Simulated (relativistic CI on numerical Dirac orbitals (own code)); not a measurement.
**Energy levels of Ra+**

Calculated at this level of theory: Dirac-Coulomb-Breit CI, KLI orbitals optimised for each configuration, model QED, valence Slater integrals scaled by 0.85, P86 correlation energy added to each configuration (own radial code, finite nucleus).

Configuration list (outside the closed core [Rn]): 7s, 6d, 7p, 8s, 7d, 5f, 8p, 9s, 7f, 8d, 9p, 6f, 10s, 9d, 5g, 11s. Levels of other configurations are missing.

The lowest level is 7s ²S1/2, with 100 % of that term; Hund's rules for 7s give ²S with J = 1/2, in agreement.

| No. | Configuration | Term | J | E (cm⁻¹) | % | Landé g | jj configuration (%) |
| --- | --- | --- | --- | --- | --- | --- | --- |
| 1 | 7s | ²S | 1/2 | 0.0 | 100 | 2.002 | 7s (100) |
| 2 | 6d | ²D | 3/2 | 11832.0 | 100 | 0.799 | 6d3/2 (100) |
| 3 | 6d | ²D | 5/2 | 12533.9 | 100 | 1.200 | 6d5/2 (100) |
| 4 | 7p | ²P° | 1/2 | 20428.9 | 100 | 0.666 | 7p1/2 (100) |
| 5 | 7p | ²P° | 3/2 | 24342.0 | 100 | 1.334 | 7p3/2 (100) |
| 6 | 8s | ²S | 1/2 | 41269.7 | 100 | 2.002 | 8s (100) |
| 7 | 7d | ²D | 3/2 | 46292.1 | 100 | 0.800 | 7d3/2 (100) |
| 8 | 7d | ²D | 5/2 | 46667.5 | 100 | 1.200 | 7d5/2 (100) |
| 9 | 8p | ²P° | 1/2 | 48792.4 | 100 | 0.666 | 8p1/2 (100) |
| 10 | 5f | ²F° | 7/2 | 49827.8 | 100 | 1.143 | 5f7/2 (100) |
| 11 | 5f | ²F° | 5/2 | 49870.6 | 97 | 0.857 | 5f5/2 (97) |
| 12 | 8p | ²P° | 3/2 | 50232.7 | 100 | 1.334 | 8p3/2 (100) |
| 13 | 9s | ²S | 1/2 | 56945.3 | 100 | 2.002 | 9s (100) |
| 14 | 8d | ²D | 3/2 | 59462.8 | 100 | 0.800 | 8d3/2 (100) |
| 15 | 8d | ²D | 5/2 | 59681.1 | 100 | 1.200 | 8d5/2 (100) |
| 16 | 6f | ²F° | 7/2 | 60015.9 | 96 | 1.143 | 6f7/2 (96) |
| 17 | 9p | ²P° | 1/2 | 60612.3 | 100 | 0.666 | 9p1/2 (100) |
| 18 | 6f | ²F° | 5/2 | 60704.6 | 97 | 0.857 | 6f5/2 (97) |
| 19 | 9p | ²P° | 3/2 | 61300.3 | 100 | 1.334 | 9p3/2 (100) |
| 20 | 5g | ²G | 9/2 | 63224.5 | 100 | 1.111 | 5g9/2 (100) |
| 21 | 5g | ²G | 7/2 | 63225.0 | 100 | 0.889 | 5g7/2 (100) |
| 22 | 10s | ²S | 1/2 | 64801.5 | 100 | 2.002 | 10s (100) |
| 23 | 7f | ²F° | 7/2 | 66116.8 | 96 | 1.143 | 7f7/2 (96) |
| 24 | 9d | ²D | 3/2 | 66253.7 | 100 | 0.800 | 9d3/2 (100) |
| 25 | 9d | ²D | 5/2 | 66378.8 | 100 | 1.200 | 9d5/2 (100) |
| 26 | 7f | ²F° | 5/2 | 66431.5 | 98 | 0.857 | 7f5/2 (98) |
| 27 | 11s | ²S | 1/2 | 69338.5 | 100 | 2.002 | 11s (100) |

Energies count from the lowest computed level; ° marks odd parity. Filled j subshells are mostly left out of the jj labels.

The mean weight of the leading LS term, summed over parents, in these 27 levels is 99 %, and that of the leading jj configuration (from the same eigenvectors) 99 %.

For a near-neutral ion this model can misplace configurations by up to about 10,000 cm⁻¹ (more where the count of f electrons changes) and terms by 10 to 25 % of their spread. Rates follow the energies as ν³ (E1, M1) or ν⁵ (E2), so they and the lifetimes can be off by large factors. The fine structure of a lone outer electron comes out too small, for d and f at times inverted, and misplaced configurations move strength between like terms. 12 of the 12 excited levels that our extract of the measured tables holds in this range could be paired (the sources list more); they are missed by 1587 cm⁻¹ on average and 2573 at most, and levels without a partner can miss by more.

Cost: a run of the calculation behind this took 2.4 s of wall time on one thread of Arm Neoverse V1. The host was shared with other jobs.
